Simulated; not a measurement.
Cl4+, 13 electrons, occupied as [Ne] 3s2 4f1 (not the ground configuration). Method: scalar-relativistic Kohn-Sham, LDA (Slater exchange, Perdew-Wang correlation), spin-polarised, spherical densities, point nucleus; open shells are filled with parallel spins first; computed with a radial shooting solver on a logarithmic mesh with Libxc functionals.

Radial electron density D(r) = 4 pi r^2 rho(r):

```
   r/bohr * D(r) (the largest magnitude, 19.6, reaches the edge; | marks zero)
  0.00837 |     *
 0.009589 |       *
   0.0109 |         *
  0.01239 |           *
  0.01408 |             *
  0.01613 |                *
  0.01833 |                    *
  0.02083 |                        *
  0.02387 |                            *
  0.02713 |                                 *
  0.03083 |                                     *
  0.03505 |                                          *
  0.04015 |                                               *
  0.04563 |                                                  *
  0.05186 |                                                     *
  0.05942 |                                                      *
  0.06753 |                                                      *
  0.07676 |                                                    *
  0.08724 |                                                 *
  0.09995 |                                             *
   0.1136 |                                         *
   0.1291 |                                     *
   0.1479 |                                    *
   0.1681 |                                    *
   0.1911 |                                       *
   0.2172 |                                           *
   0.2488 |                                                *
   0.2828 |                                                    *
   0.3214 |                                                     *
   0.3682 |                                                  *
   0.4185 |                                             *
   0.4756 |                                     *
   0.5406 |                           *
   0.6193 |                   *
   0.7039 |            *
      0.8 |        *
   0.9166 |      *
    1.042 |     *
    1.184 |     *
    1.346 |    *
    1.542 |   *
    1.752 |  *
    1.991 | *
    2.282 |*
    2.593 |*
    2.947 |*
     3.35 |*
    3.838 |*
    4.362 |*
    4.957 *
     5.68 *
    6.455 *
    7.337 *
    8.338 *
    9.553 *
```

D(r) has 2 maxima, at r = 0.0618, 0.316 bohr, and minima at 0.153 bohr, inside which lie 2.18 electrons.

Cost: the run behind this took 0.13 s on one thread (processor not recorded).
